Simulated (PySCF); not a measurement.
Here is a job for PySCF.
```python
from pyscf import gto, scf
from pyscf.prop import polarizability

mol = gto.Mole()
mol.atom = '''
    F    -0.00000000   -0.00000000   -0.09325170
    H     0.00000000    0.00000000    0.83926531
'''
mol.basis = 'aug-cc-pvdz'
mol.verbose = 4
mol.build()

mf = scf.RHF(mol)
mf.kernel()
alpha = mf.Polarizability().polarizability()[2, 2]
print('alpha_zz =', alpha)
```

### Question
Give the Mulliken (on the basis functions themselves) charges in atom order at the level HF/aug-cc-pVDZ, polarisability (PySCF).

### Answer
F1 -0.34, H2 0.34

### Question
Give the polarisability along z at the level HF/aug-cc-pVDZ, polarisability.

### Answer
5.7 bohr³

### Question
Predict the number of basis functions from HF/aug-cc-pVDZ, polarisability.

### Answer
32

### Question
Give the HOMO-LUMO gap at the level HF/aug-cc-pVDZ, polarisability.

### Answer
18.63 eV

### Question
What is the computed HOMO energy (HF/aug-cc-pVDZ, polarisability)?

### Answer
-17.67 eV
